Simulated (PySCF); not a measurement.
C2HCl2, charge +1, multiplicity 1. Atoms are numbered in the order given.

```xyz
5

Cl    -0.1872    -2.0600     0.0000
C      0.3092    -0.5809     0.0000
C      0.7354     0.6464     0.0000
Cl    -0.2893     1.9900     0.0000
H      1.8325     0.7958     0.0000
```
Charge +1, spin multiplicity 1.

Geometry optimised at PBE0-D3(BJ)/def2-SVP. The multiplicity is an assumed one; other spin states were not compared. The isomer is the one that the SMILES or the coordinates give; other isomers of the formula were not compared.

The numbers are results of PBE/pcSseg-2 run with PySCF, not measurements.

GIAO shieldings, no solvent; atoms alike by connectivity are averaged. δ = σ(ref) − σ: ³⁵Cl against HCl (σ = 936.5 ppm); ¹³C against TMS (σ = 181.4 ppm); ¹H against TMS (σ = 31.47 ppm), references at their B3LYP-D3(BJ)/def2-TZVP geometries, non-relativistic (without spin–orbit terms, shifts of atoms bonded to Cl or Br come out too high).

Computed chemical shifts:
```json
[
 {"nucleus": "³⁵Cl", "atoms": "Cl1", "count": "1", "δ (ppm)": "960.7"},
 {"nucleus": "³⁵Cl", "atoms": "Cl4", "count": "1", "δ (ppm)": "160.6"},
 {"nucleus": "¹³C", "atoms": "C2", "count": "1", "δ (ppm)": "448.0"},
 {"nucleus": "¹³C", "atoms": "C3", "count": "1", "δ (ppm)": "103.9"},
 {"nucleus": "¹H", "atoms": "H5", "count": "1", "δ (ppm)": "10.40"}
]
```
